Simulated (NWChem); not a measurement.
|  | SMILES | formula | geometry optimised at |
|---|---|---|---|
| A | O[SiH2]S | SiH4SO | PBE0/def2-SVP |
| B | N#CC1=CCC1 | C5H5N | PBE0/def2-SVP |
| C | [Cd]([SiH3])[Cl] | CdSiH3Cl | PBE0/def2-SVP |
| D | [CH3][In]([OH])[Br] | CH4BrInO | PBE0/def2-SVP |

Rank by dipole moment, lowest first, as NWChem gives it at M06/def2-SVP; def2 core potentials past Kr. Flexible species stand in one conformer each, which need not be the lowest.

A (0.77 D), D (2.02 D), C (2.59 D), B (4.36 D)
